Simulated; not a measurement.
**Ligand exchange: C2H5Br + C2H9NSi → C2H7N + C2H7BrSi**

Species: C2H5Br (bromoethane) `CCBr`, singlet; C2H9NSi `CC[SiH2]N`, singlet; C2H7N (ethanamine) `CCN`, singlet; C2H7BrSi `CC[SiH2]Br`, singlet. The partners trade Br for NH2: C–Br and Si–NH2 bonds give way to C–NH2 and Si–Br.

Shapes, held fixed at every level: PBE0-D4/def2-TZVP. Flexible molecules stand in one conformer, not always the lowest. Programs: an electronic-structure code. The zero-point and thermal change to 298 K, harmonic and unscaled (PBE0-D4/def2-TZVP), is +4.8 kJ/mol.

**Question.** Estimate ΔH(298 K) of this reaction.

**Answer.** The highest level, CCSD(T)/def2-TZVPP, gives ΔH(298 K) = -20.3 kJ/mol; the levels span -40.8 to -19.4. The column of differences is taken from that level and isn't an error. No measured value is set beside it here. Relativity is left out for Br. Outer-core shells of Br are correlated, in sets that cover them unevenly. Core time is wall time times threads, on shared x86 and Arm servers, and rough.

```csv
level,kind,ΔH(298 K) (kJ/mol),less CCSD(T)/def2-TZVPP,core time (sum over the molecules)
HF/def2-SVP,Hartree–Fock,-40.8,-20.5,–
PBE-D4/def2-TZVPP,GGA,-25.4,-5.1,24 s
BHLYP-D4/def2-TZVPP,global hybrid,-23.0,-2.7,28 s
r2SCAN0-D4/def2-TZVPP,global hybrid,-25.6,-5.3,43 s
wB97M-V/def2-TZVPP,range-separated hybrid,-23.1,-2.8,96 s
wB97X-V/def2-TZVPP,range-separated hybrid,-24.6,-4.3,67 s
MP2/def2-TZVPP,perturbation theory,-19.4,+0.9,–
CCSD(T)/def2-TZVPP,coupled cluster or CI,-20.3,0.0,13 min
```

Timing: 32 timed runs behind this (inputs of 8 to 13 atoms) took 1.1 s to 2.2 min of wall time each (median 4.6 s), on 2 to 4 threads of Arm Neoverse V1 or Intel Xeon Platinum 8581C (where recorded). Among them: PBE-D4/def2-TZVPP single point (4 runs), 1.2 to 2.7 s each; PBE0-D4/def2-TZVP vibrational analysis (4 runs), 47 s to 2.2 min each. Each time covers all that its run computed. Some hosts were shared, and the program was a development build.
